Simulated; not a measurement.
Species: Cs IV. Configuration: [Kr] 4d10 5s2 5p3 4f1 (not the ground configuration). Calculated with a radial shooting solver on a logarithmic mesh with Libxc functionals: Dirac Kohn-Sham, PBE, spin-unpolarised, spherical densities, finite nucleus; open shells fill j = l - 1/2 first; Fermi nuclear charge, rms radius 4.8041 fm.

Radial electron density D(r) = 4 pi r^2 rho(r):

r (bohr)  D(r) (e/bohr)
0.001889          6.610
0.00252           10.45
0.003388          16.34
0.004519          24.45
0.006027          35.11
0.008103          48.12
0.01081           60.84
0.01453           70.42
0.01938           72.86
0.02585           68.43
0.03475           63.64
0.04635           68.97
0.06232           85.04
0.08312           93.14
0.1109            80.43
0.149             67.18
0.1988            75.68
0.2651            74.73
0.3565            43.47
0.4754            26.81
0.6392            31.45
0.8526            23.95
1.137             11.21
1.529             5.856
2.039             3.307
2.72              1.093
3.656            0.1744
4.877           0.01723
6.557          0.001017

D(r) has 4 maxima, at r = 0.0183, 0.0805, 0.230, 0.655 bohr, and minima at 0.0356, 0.151, 0.479 bohr, inside which lie 2.02, 11.19, 29.04 electrons.

Time and hardware: the run behind this took 0.14 s (wall time) on one thread (processor not recorded).
